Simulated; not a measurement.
```yaml
crystal:
  periodic: [false, false, false]
  atoms:
    - {symbol: C, position_ang: [-1.391296, -0.922216, 0.304238]}
    - {symbol: B, position_ang: [-0.265517, 0.144594, 0.314513]}
    - {symbol: O, position_ang: [0.678713, 0.110587, -0.694269]}
    - {symbol: C, position_ang: [1.803830, 0.863181, -0.672550]}
    - {symbol: O, position_ang: [2.351166, 1.256290, 0.306003]}
    - {symbol: H, position_ang: [-1.355968, -1.489163, 1.242483]}
    - {symbol: H, position_ang: [-1.336124, -1.622451, -0.530334]}
    - {symbol: H, position_ang: [-2.373708, -0.437547, 0.302960]}
    - {symbol: H, position_ang: [-0.189373, 1.016183, 1.128917]}
    - {symbol: H, position_ang: [2.161378, 1.029244, -1.698964]}
basis:
  gaussian: {orbitals: 6-31G, final_grid: {core_spheres: 1, valence_spheres: 1, degree: 5}}
hamiltonian: {xc: {name: r2SCAN}}
output: {forces: true}
```

```sh
$ dft run in.yaml --threads 2 --pin off --events-out ev --progress --plain --max-ram 4352MiB
```

Shortened log:

```
Functional definition: r2SCAN
691 factors; integrals over basis functions are off by at most 2.3e-4 eV
mean field evaluation 1: about -6913.0699 eV, gradient 6.2e1 eV
mean field evaluation 2: about -6898.4929 eV, gradient 1.0e2 eV
mean field evaluation 4: about -6920.6064 eV, gradient 7.5e0 eV
mean field evaluation 8: about -6875.6695 eV, gradient 6.3e1 eV
mean field evaluation 16: about -6882.7848 eV, gradient 1.7e-3 eV
mean field -6882.78480310 eV, -252.9376761949 hartree, gradient 3.3e-5 eV, S^2 0.000000; 0 other end points of the search recorded, 0 dependent functions left out
reference -6882.78480960 eV, -252.9376764335 hartree; 19, 19 occupied and 36, 36 virtual orbitals, 691 factors
Total energy: -6882.78480960 eV, -252.9376764335 hartree
Atom 0 at    -1.391296    -0.922216     0.304238 Å, force     5.456974     6.409506    -1.462491 eV/Å
Atom 1 at    -0.265517     0.144594     0.314513 Å, force    -3.197124    -6.586569    -5.376171 eV/Å
Atom 2 at     0.678713     0.110587    -0.694269 Å, force     2.052586     4.749048     7.294408 eV/Å
Atom 3 at     1.803830     0.863181    -0.672550 Å, force     2.660857     3.368630    11.956271 eV/Å
Atom 4 at     2.351166     1.256290     0.306003 Å, force    -9.192958    -7.201480   -16.014038 eV/Å
Atom 5 at    -1.355968    -1.489163     1.242483 Å, force     0.158015     1.243897    -1.785252 eV/Å
Atom 6 at    -1.336124    -1.622451    -0.530334 Å, force    -0.242617     2.185342     2.959169 eV/Å
Atom 7 at    -2.373708    -0.437547     0.302960 Å, force     4.062432    -1.464579    -0.063691 eV/Å
Atom 8 at    -0.189373     1.016183     1.128917 Å, force     0.165289    -1.626689    -1.405916 eV/Å
Atom 9 at     2.161378     1.029244    -1.698964 Å, force    -1.923453    -1.077105     3.897711 eV/Å
Dipole moment:    -0.200531    -0.064017    -0.217657 e Å
```

In this input the integration grid is far too coarse. The run converged. The result belongs to that input, not to the molecule as meant.
